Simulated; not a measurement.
Consider the formal exchange of groups at a C–N bond: `NC[SiH2]N` + fluoromethane → `N[SiH2]CCF` + NH₃.

Calculated with an electronic-structure code (gas phase, PBE0-D4/def2-TZVP geometries, no zero-point term in ΔE). CBS: MP2 limit from def2 TZ/QZ plus the TZ coupled-cluster correction, frozen cores. This one scheme is used for every species. DFT in def2-TZVPP. B3LYP here is the variant with VWN-RPA as its local correlation; programs differ in this. One conformer a species, not always the lowest.

```
          level  ΔE (eV)
        ωB97M-V    -0.62
         B2PLYP    -0.60
            PBE    -0.60
         r2SCAN    -0.64
           PBE0    -0.61
          B3LYP    -0.58
CCSD/def2-TZVPP    -0.61
   HF/CBS(def2)    -0.56
```

Question: What does CCSD(T)/CBS give? (Best estimate.)

Answer: The calculation gave: -0.64 eV. The listed levels differ from it by 0.02, 0.04, 0.04, 0.00, 0.03, 0.06, 0.03, 0.08 eV.

Largest T1 diagnostic among the species: 0.010.

In def2-TZVPP, CCSD(T) changes the Hartree–Fock value by −0.06 eV (the triples alone add −0.01 eV) and MP2 changes it by −0.08 eV.

CCSD(T)/CBS has its own doubt, a few kJ/mol and more with outer-core shells, so smaller differences from it don't rank the levels.

Wall times of runs on species here (4 to 13 atoms): PBE0-D4/def2-TZVPP single point (4 runs), 0.46 to 3.5 s each; CCSD(T)/def2-TZVPP single point (4 runs), 1.5 s to 4.6 min each. They ran on 2 to 4 threads of various AMD EPYC and Arm Neoverse processors (where recorded). Some hosts were shared, and the program was a development build.
